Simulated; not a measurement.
Someone proposes this structure and relaxes it. H8O3Si3 (intended: SMILES O[Si](O)([SiH3])O[SiH3]), bond Si2-O5 stretched by 1.4 A.

```xyz
14

O     -1.7614    -1.3038    -1.6715
Si    -0.8390    -0.7319    -0.3416
O     -0.7467    -1.9804     0.8372
Si    -1.8951     1.0468     0.5221
O      2.0086     0.0488    -1.3737
Si     3.0257     0.2841    -0.0021
H     -1.7399    -0.5638    -2.3293
H     -1.6888    -2.1727     1.0743
H     -1.9099     2.1318    -0.4699
H     -3.2757     0.6710     0.8601
H     -1.2058     1.4979     1.7395
H      4.3690     0.6605    -0.4660
H      3.1432    -0.9598     0.7748
H      2.5159     1.3715     0.8461
```
Charge 0, spin multiplicity 1.

**Question.** Where does a relaxation with PBE0/def2-TZVP, restricted take it?

**Answer.** After 75 energy evaluations the energy has fallen by 130.4 kcal/mol and the intended bonds are there. Against the start: Newly counted as bonds: Si2–O5 (3.13 → 1.64 Å). The end point (C1): minimum.

Final geometry:
Distances (Å): O1–Si2 1.642, O1–H7 0.958, Si2–O3 1.634, Si2–Si4 2.337, Si2–O5 1.635, O3–H8 0.960, Si4–H9 1.489, Si4–H10 1.487, Si4–H11 1.488, O5–Si6 1.639, Si6–H12 1.483, Si6–H13 1.485, Si6–H14 1.486; angles (°): Si2–O1–H7 117.1, O1–Si2–O3 107.1, O1–Si2–Si4 113.5, O1–Si2–O5 107.1, O3–Si2–Si4 107.1, O3–Si2–O5 112.4, Si4–Si2–O5 109.7, Si2–O3–H8 117.4, Si2–Si4–H9 109.5, Si2–Si4–H10 110.8, Si2–Si4–H11 110.7, H9–Si4–H10 108.6, H9–Si4–H11 108.2, H10–Si4–H11 109.0, Si2–O5–Si6 146.2, O5–Si6–H12 107.9, O5–Si6–H13 110.3, O5–Si6–H14 110.4, H12–Si6–H13 109.5, H12–Si6–H14 109.5, H13–Si6–H14 109.2.

Bonds are judged by distance (1.2 times the sum of covalent radii, 1.32 for bridging hydrogen, 1.5 where pieces are held stiffly; atoms across a flat four-ring of two O, N, S or halogen bridges, and doubly bridged s-block atoms, are not joined).
